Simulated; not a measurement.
Values are calculated unless marked as measured or tabulated.
All-electron atom: Pa II in [Rn] 6d2 7s2 (not the ground configuration).

Level of theory: non-relativistic Kohn-Sham, r2SCAN, spin-polarised, spherical densities, point nucleus; open shells are filled with parallel spins first (spin-orbit coupling, left out, can overturn this in heavy ions); meta-GGA in the generalised Kohn-Sham scheme; relativity is left out, which matters for an element this heavy (a radial shooting solver on a logarithmic mesh with Libxc functionals).

Energy parts (Ry):
part                        energy
total                  -50021.7439
kinetic                 50011.6189
electron-nucleus      -118536.8021
Hartree                 19357.7583
exchange-correlation     -854.3189

Orbitals (lengths in bohr, moments of r in powers of bohr; r(max) is where P^2 peaks):
| orbital | occ. | eigenvalue (Ry) | r(max) |
|---|---|---|---|
| 1s down | 1 | -7225.712 | 0.01104 |
| 1s up | 1 | -7225.712 | 0.01104 |
| 2s up | 1 | -1253.413 | 0.05971 |
| 2s down | 1 | -1253.407 | 0.05971 |
| 2p up | 3 | -1211.666 | 0.04624 |
| 2p down | 3 | -1211.662 | 0.04624 |
| 3s up | 1 | -316.3100 | 0.1614 |
| 3s down | 1 | -316.3085 | 0.1614 |
| 3p up | 3 | -296.0123 | 0.1513 |
| 3p down | 3 | -296.0109 | 0.1513 |
| 3d up | 5 | -258.1540 | 0.1182 |
| 3d down | 5 | -258.1506 | 0.1182 |
| 4s up | 1 | -80.73854 | 0.3525 |
| 4s down | 1 | -80.73671 | 0.3525 |
| 4p up | 3 | -71.35891 | 0.3494 |
| 4p down | 3 | -71.35647 | 0.3494 |
| 4d up | 5 | -53.92874 | 0.3375 |
| 4d down | 5 | -53.92488 | 0.3375 |
| 4f up | 7 | -29.93514 | 0.2883 |
| 4f down | 7 | -29.93074 | 0.2883 |
| 5s up | 1 | -18.73003 | 0.7293 |
| 5s down | 1 | -18.71838 | 0.7294 |
| 5p up | 3 | -15.11468 | 0.7525 |
| 5p down | 3 | -15.10402 | 0.7526 |
| 5d up | 5 | -8.81415 | 0.8107 |
| 5d down | 5 | -8.80411 | 0.8109 |
| 6s up | 1 | -3.62076 | 1.547 |
| 6s down | 1 | -3.55739 | 1.539 |
| 6p up | 3 | -2.55822 | 1.680 |
| 6p down | 3 | -2.47233 | 1.666 |
| 6d up | 2 | -0.98791 | 2.110 |
| 6d down | 0 | -0.87287 | 2.083 |
| 7s up | 1 | -0.70824 | 3.584 |
| 7s down | 1 | -0.66902 | 3.707 |

The highest occupied level is 7s down at -9.103 eV. The configuration is held as typed, so some empty levels lie below it. Summed over all electrons, <r^2> = 98.99 bohr^2, which gives a Langevin (diamagnetic) susceptibility term of -78.4 x 10^-6 cm^3/mol. Spin moment in Bohr magnetons: 2. The electron density at the nucleus is 5.437e+05 e/bohr^3. Virial ratio -V/T = 2.00020. The spin density at the nucleus is 0.470 e/bohr^3 (1s 0.019, 2s -0.097, 3s -0.094, 4s 0.124, 5s 0.364, 6s -2.695, 7s 2.848).

Timing: the calculation behind this took 0.22 s of wall time on one thread (processor not recorded).
